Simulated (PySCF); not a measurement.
# Pm(CN)3: from a saddle point downhill

PySCF 2.14.0, RKS PBE, Pm lcecp-1-SVP with ECP50, C def2-SVP, N def2-SVP; non-relativistic Hamiltonian with scalar-relativistic core potentials where named; density fitting; no spin-orbit coupling. Relaxed within the symmetry of its start, the geometry (D3h) is

```xyz
7

Pm    0.0000    0.0000    0.0000
C     2.4113    0.0000    0.0000
N     3.5924    0.0000    0.0000
C    -1.2056    2.0883    0.0000
N    -1.7962    3.1111    0.0000
C    -1.2057   -2.0882    0.0000
N    -1.7962   -3.1111    0.0000
```

and its lowest harmonic modes are -41, 46, 46, 87, 113, 113 cm⁻¹ (negative: unstable). It was moved along the lowest mode and relaxed again, within the group C3v that the move left.

Problem. Where does it end, and how much lower?

Solution. In C3v, 0.023 eV lower, after 11 steps:
```xyz
7

Pm    0.0000    0.0000    0.3689
C     2.3372    0.0000   -0.1861
N     3.5057   -0.0001   -0.3576
C    -1.1686    2.0241   -0.1861
N    -1.7528    3.0360   -0.3576
C    -1.1686   -2.0241   -0.1861
N    -1.7529   -3.0360   -0.3576
```

Problem. How do the contacts change?

Solution. 
```
    contact  saddle (Å)  end (Å)
Pm1–C2 (CN)       2.411    2.402
Pm1–C4 (CN)       2.411    2.402
Pm1–C6 (CN)       2.411    2.402
```


Problem. Is the end a minimum?

Solution. Yes; lowest modes 35, 44, 44, 121, 121, 135 cm⁻¹.

An lcecp potential fixes the number of 4f electrons, so in runs with it no electron can move into or out of that shell.

State: singlet in the valence, with the 4f electrons in the core potential.

Time and hardware: 4 timed runs behind this (inputs of 7 atoms) needed 24 to 71 s of wall time each, on 2 threads of Arm Neoverse V1. The hosts were shared, so the times are rough.
